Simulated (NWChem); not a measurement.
System: InH4SO2Cl; SMILES of its parts S.[OH][In]([OH])[Cl]

```xyz
9

In    -0.3103    -0.1942    -0.0106
Cl     0.9203    -2.2007     0.0285
O     -1.1698     0.5012     1.6626
H     -1.2544    -0.1659     2.3528
O     -1.0189     0.5249    -1.7445
H     -1.0693    -0.1377    -2.4423
S      1.1743     2.1339     0.0481
H      0.3442     2.4281    -0.9844
H      0.2578     2.4500     0.9969
```
Atoms are numbered in this order, from 1.

Program: NWChem. Structure relaxed at the PBE0/def2-SVP level. Not confirmed as a minimum by frequencies. def2 effective core potentials on In; no spin-orbit coupling. Level B3LYP/def2-SVP: energy and gradient on several grids; changes count from the extra-fine grid, which is no exact limit either.

Question: Which is the coarsest grid (fine; coarse; medium; xcoarse; xfine) from which on the energy stays within 100 μHa and each gradient component within 200 μHa/bohr of xfine?

Answer: medium.
| grid | size of the energy change (μHa) | largest change of a gradient component (μHa/bohr) |
|---|---|---|
| xcoarse | 1000 | 7000 |
| coarse | 20 | 800 |
| medium | < 10 | 100 |
| fine | < 10 | < 30 |
| xfine | < 10 | < 30 |
